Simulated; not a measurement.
CH3NSSi, SMILES `N#CS[SiH3]`, relaxed with RKS PBE0-D4/def2-TZVP from a PBE-D4/def2-SVP geometry. The force threshold is 0.005 eV/Å; the program also tests the step.

Charge 0, multiplicity 1.

Start:

```xyz
7

N    -0.464    2.788    0.175
C     0.215    1.875   -0.132
S     1.239    0.601   -0.598
Si   -0.067   -1.049    0.049
H    -1.360   -0.992   -0.706
H     0.733   -2.263   -0.315
H    -0.296   -0.960    1.527
```

| step | energy (eV) | largest force (eV/Å) | largest move (Å) |
| --- | --- | --- | --- |
| 1 | -21279.9316 | 2.517 | 0.000 |
| 2 | -21279.9811 | 0.240 | 0.062 |
| 3 | -21279.9832 | 0.189 | 0.017 |
| 4 | -21279.9837 | 0.044 | 0.009 |
| 5 | -21279.9837 | 0.032 | 0.002 |
| 6 | -21279.9839 | 0.030 | 0.009 |
| 7 | -21279.9839 | 0.002 | 0.004 |

End:

```xyz
7

N    -0.478    2.709    0.185
C     0.212    1.838   -0.130
S     1.238    0.589   -0.599
Si   -0.063   -1.025    0.046
H    -1.337   -0.954   -0.702
H     0.713   -2.237   -0.304
H    -0.286   -0.919    1.505
```

Run time 17 s (2 threads of an Intel Xeon Platinum 8488C on a shared host); peak host memory 0.33 GiB.
